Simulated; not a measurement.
All-electron atom: the selenium ion Se+ in [Ar] 3d10 4s1.5 4p3.5 (fractional occupations, a model configuration).

Calculated with a radial shooting solver on a logarithmic mesh with Libxc functionals: Dirac Kohn-Sham, XLYP, spin-unpolarised, spherical densities, point nucleus; open shells fill j = l - 1/2 first.

Energy parts (hartree):
part                       energy
total                 -2430.27899
kinetic                2488.71544
electron-nucleus      -5854.09297
Hartree                1023.44926
exchange-correlation    -88.35071

Orbitals (lengths in bohr, moments of r in powers of bohr; r(max) is where P^2 peaks):
| orbital | occ. | eigenvalue (hartree) | r(max) | <r> | <r^2> | small-component weight |
|---|---|---|---|---|---|---|
| 1s1/2 | 2 | -459.9935 | 0.02879 | 0.04407 | 0.002615 | 1.52e-02 |
| 2s1/2 | 2 | -59.46767 | 0.1645 | 0.1957 | 0.04521 | 2.98e-03 |
| 2p1/2 | 2 | -53.39900 | 0.1295 | 0.1685 | 0.03485 | 2.97e-03 |
| 2p3/2 | 4 | -51.86273 | 0.1327 | 0.1723 | 0.03631 | 2.91e-03 |
| 3s1/2 | 2 | -8.24477 | 0.5022 | 0.5740 | 0.3795 | 7.06e-04 |
| 3p1/2 | 2 | -6.17037 | 0.4944 | 0.5824 | 0.3982 | 6.55e-04 |
| 3p3/2 | 4 | -5.95407 | 0.5030 | 0.5930 | 0.4127 | 6.37e-04 |
| 3d3/2 | 4 | -2.37784 | 0.4506 | 0.6272 | 0.4920 | 5.14e-04 |
| 3d5/2 | 6 | -2.34487 | 0.4533 | 0.6316 | 0.4988 | 5.09e-04 |
| 4s1/2 | 1.5 | -0.99763 | 1.484 | 1.735 | 3.440 | 1.04e-04 |
| 4p1/2 | 2 | -0.58384 | 1.716 | 2.089 | 5.067 | 7.26e-05 |
| 4p3/2 | 1.5 | -0.56712 | 1.747 | 2.127 | 5.255 | 7.03e-05 |
| 5s1/2 | 0 | -0.20606 | 4.354 | 4.819 | 26.13 | 1.72e-05 |

The highest occupied level is 4p3/2 at -15.432 eV. The density falls to 0.001 e/bohr^3 at r = 3.95 bohr. Summed over all electrons, <r^2> = 31.65 bohr^2, which gives a Langevin (diamagnetic) susceptibility term of -25.1 x 10^-6 cm^3/mol.

Cost: the calculation behind this took 0.18 s on one thread (processor not recorded).
